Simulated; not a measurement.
Cd2+, 46 electrons, occupied as [Kr] 4d9.75 5d0.25 (fractional occupations, a model configuration). Calculated with a radial shooting solver on a logarithmic mesh with Libxc functionals: Dirac Kohn-Sham, PBE, spin-unpolarised, spherical densities, finite nucleus; open shells fill j = l - 1/2 first; Fermi nuclear charge, rms radius 4.6087 fm.

Unscreened Slater integrals over Kohn-Sham orbitals (hartree). Large and small components are both included. Empty in this configuration: 5s1/2.

F0(5d3/2,5d3/2): 0.19313
F2(5d3/2,5d3/2): 0.10395
F0(5d3/2,4d5/2): 0.25036
F2(5d3/2,4d5/2): 0.041814
G2(5d3/2,4d5/2): 0.012757
G4(5d3/2,4d5/2): 0.0099653
F0(5d3/2,4d3/2): 0.25059
F2(5d3/2,4d3/2): 0.041282
G0(5d3/2,4d3/2): 0.011424
G2(5d3/2,4d3/2): 0.012729
F0(5d3/2,4p3/2): 0.25446
F2(5d3/2,4p3/2): 0.032982
G1(5d3/2,4p3/2): 0.017089
G3(5d3/2,4p3/2): 0.011886
F0(5d3/2,5s1/2): 0.23467
G2(5d3/2,5s1/2): 0.053014
F0(4d5/2,4d5/2): 0.72910
F2(4d5/2,4d5/2): 0.36227
F4(4d5/2,4d5/2): 0.23664
F0(4d5/2,4d3/2): 0.73374
F2(4d5/2,4d3/2): 0.36459
G2(4d5/2,4d3/2): 0.36438
G4(4d5/2,4d3/2): 0.23809
F0(4d5/2,4p3/2): 0.81253
F2(4d5/2,4p3/2): 0.40153
G1(4d5/2,4p3/2): 0.50689
G3(4d5/2,4p3/2): 0.30990
F0(4d5/2,5s1/2): 0.44715
G2(4d5/2,5s1/2): 0.072818
F0(4d3/2,4d3/2): 0.73847
F2(4d3/2,4d3/2): 0.36704
F0(4d3/2,4p3/2): 0.81890
F2(4d3/2,4p3/2): 0.40611
G1(4d3/2,4p3/2): 0.51381
G3(4d3/2,4p3/2): 0.31432
F0(4d3/2,5s1/2): 0.44804
G2(4d3/2,5s1/2): 0.070500
F0(4p3/2,4p3/2): 0.92953
F2(4p3/2,4p3/2): 0.48680
F0(4p3/2,5s1/2): 0.46197
G1(4p3/2,5s1/2): 0.030965
F0(5s1/2,5s1/2): 0.36849

The run behind this needed 0.15 s (wall time) on one thread (processor not recorded).
